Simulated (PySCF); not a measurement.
One of the candidates below gave these computed data.

All candidates are C5H8N2Si.

| technique | computed result |
| --- | --- |
| UV, strongest line | among the 8 lowest singlet transitions: S5 at 6.57 eV (189 nm, f = 0.421) [TDDFT wB97X-D/def2-SVPD] |
| UV, first state | lowest singlet excitation: 4.88 eV (254 nm, f = 0.003) [TDDFT wB97X-D/def2-SVPD] |
| 1H NMR | chemical shifts (computed TMS as zero) by class: 10.62 (1 H), 8.34 (1 H), 7.02 (1 H), 6.70 (1 H), 6.69 (1 H), 5.13 (3 H) ppm [GIAO PBE0/pcSseg-1] |
| NMR, other nuclei | isotropic shieldings of nuclei other than C and H, by class: -63 (1 N), 99 (1 N), 397 (1 Si) ppm [GIAO PBE0/pcSseg-1] |
| Dipole | 4.73 D [wB97X-D/def2-SVPD] |
| Rotational structure | rotational constants A, B, C: 4.474, 0.976, 0.809 GHz [GFN2-xTB] |
| Polarisability | 98.5 au [wB97X-D/def2-SVPD] |
| 13C NMR | chemical shifts (computed TMS as zero) by class: 166.4 (1 C), 131.2 (1 C), 128.3 (1 C), 127.6 (1 C), 120.9 (1 C) ppm [GIAO PBE0/pcSseg-1] |

Gas-phase values; electronic properties from PySCF, density fitting. Levels stand in brackets. The structure is a single GFN2-xTB conformer in the gas phase; no vibrational or solvent corrections. Each NMR value is the plain mean over a class of atoms that symmetry, rotation or inversion makes alike.

Task: Which candidate is it?
A. `C=N[SiH2]n1cccc1`
B. `[H]/N=C\[SiH2]n1cccc1`
C. `[H]/N=C\c1ccn([SiH3])c1`
D. `C=Nc1ccn([SiH3])c1`

Result: C. It is `[H]/N=C\c1ccn([SiH3])c1`. Numbering: `[H]/[N:1]=[CH:2]\[c:3]1[cH:4][cH:5][n:6]([SiH3:7])[cH:8]1`. Its formula, C5H8N2Si, gives 4 degrees of unsaturation: 1 ring and 3 π bonds in the structure found (Kekulé form). 5 carbons fall into 5 classes; from least to most shielded: imine carbon [C2] (166.4 ppm), substituted aromatic carbon [C3] (131.2 ppm), aromatic CH next to a ring nitrogen [C5] (128.3 ppm), aromatic CH next to a ring nitrogen [C8] (127.6 ppm), aromatic CH carbon [C4] (120.9 ppm). Hydrogen classes from least to most shielded: 1 H on an imine nitrogen, N1 (10.62 ppm), 1 H on an imine carbon, C2 (8.34 ppm), 1 H on an aromatic CH next to a ring nitrogen, C8 (7.02 ppm), 1 H on an aromatic CH carbon, C4 (6.70 ppm), 1 H on an aromatic CH next to a ring nitrogen, C5 (6.69 ppm), 3 H on an SiH3 silicon, Si7 (5.13 ppm). The other shieldings belong to: -63 ppm, imine nitrogen [N1]; 99 ppm, pyrrole-type nitrogen [N6]; 397 ppm, SiH3 silicon [Si7]. By its constants the optimised geometry is an asymmetric top.

The others, at the same levels:
- `C=Nc1ccn([SiH3])c1` fails: its computed lowest singlet excitation is 4.54 eV (273 nm, f = 0.025) (against 4.88 eV), static isotropic polarisability is 102.6 au (against 98.5 au) and rotational constant A is 6.219 GHz (against 4.474 GHz).
- `[H]/N=C\[SiH2]n1cccc1` fails: it has 3 carbon classes against 5; its computed 13C shifts are 186.3 (1 C), 127.3 (2 C), 118.9 (2 C) ppm, 1H shifts are 14.05 (1 H), 9.25 (1 H), 6.75 (2 H), 6.65 (2 H), 5.20 (2 H) ppm and rotational constant A is 3.518 GHz (against 4.474 GHz).
- `C=N[SiH2]n1cccc1` fails: it has 3 carbon classes against 5; its computed 13C shifts are 172.2 (1 C), 127.1 (2 C), 117.5 (2 C) ppm, 1H shifts are 8.80 (1 H), 8.67 (1 H), 7.00 (2 H), 6.62 (2 H), 5.68 (2 H) ppm and smallest rotational constant is 0.936 GHz (against 0.809 GHz).

Each candidate is one conformer, not necessarily the lowest. The conformers computed, where there is a choice (atom-mapped SMILES and torsion angles):
- `[H]/[N:1]=[CH:2]\[c:3]1[cH:4][cH:5][n:6]([SiH3:7])[cH:8]1`: N1–C2–C3–C4 180°
- `[CH2:1]=[N:2][c:3]1[cH:4][cH:5][n:6]([SiH3:7])[cH:8]1`: C1–N2–C3–C4 -11°
- `[H]/[N:1]=[CH:2]\[SiH2:3][n:4]1[cH:5][cH:6][cH:7][cH:8]1`: N1–C2–Si3–N4 -7°, C2–Si3–N4–C5 127°
- `[CH2:1]=[N:2][SiH2:3][n:4]1[cH:5][cH:6][cH:7][cH:8]1`: C1–N2–Si3–N4 128°, N2–Si3–N4–C5 47°

Run times: 7 timed runs behind this (inputs of 16 atoms) took 26 s to 1.7 min of wall time each (median 53 s), on one thread of various Arm Neoverse processors (where recorded). Among them: PBE0/pcSseg-1 NMR shielding (3 runs), 26 to 51 s each; TDDFT wB97X-D/def2-SVPD (2 runs), 53 to 98 s each; TDDFT PBE0/def2-SVPD, 83 s. Each time covers all that its run computed. Some hosts were shared with other jobs.
